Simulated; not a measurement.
Results of a calculation; reference values are marked as such.
Polarisability of the iodine ion I7+, [Kr] 4d10, at imaginary frequency. Level of theory: scalar-relativistic Kohn-Sham, LB94 model potential, spin-polarised, spherical densities, finite nucleus; Fermi nuclear charge, rms radius 4.75 fm (a radial shooting solver on a logarithmic mesh with Libxc functionals). Response by self-consistent Sternheimer equations with the Hartree and adiabatic LDA kernel, the relativistic mass of each level held fixed and spin-orbit coupling left out.

| w (hartree) | alpha1(iw) (bohr^3) | alpha2(iw) (bohr^5) |
|---|---|---|
| 0.00266 | 1.082 | 1.324 |
| 0.0143 | 1.082 | 1.324 |
| 0.0360 | 1.082 | 1.324 |
| 0.0697 | 1.082 | 1.323 |
| 0.118 | 1.081 | 1.321 |
| 0.186 | 1.079 | 1.317 |
| 0.280 | 1.074 | 1.309 |
| 0.413 | 1.064 | 1.292 |
| 0.605 | 1.045 | 1.258 |
| 0.892 | 1.005 | 1.195 |
| 1.35 | 0.9230 | 1.084 |
| 2.12 | 0.7668 | 0.9091 |
| 3.59 | 0.5143 | 0.6584 |
| 6.94 | 0.2323 | 0.3434 |
| 17.5 | 0.05813 | 0.08482 |

Static values: alpha1 = 1.082 bohr^3 (0.1604 angstrom^3; uncoupled 1.597), alpha2 = 1.324 bohr^5, alpha3 = 2.523 bohr^7. C6 = 3.040, C8 = 18.85, triple-dipole C9 = 2.394 atomic units. One-pole (London) frequency 4 C6 / (3 alpha1^2) = 3.459 hartree, against 5.562 for minus the highest occupied eigenvalue.

Cost: the run behind this took 1.2 s of wall time on one thread (processor not recorded).
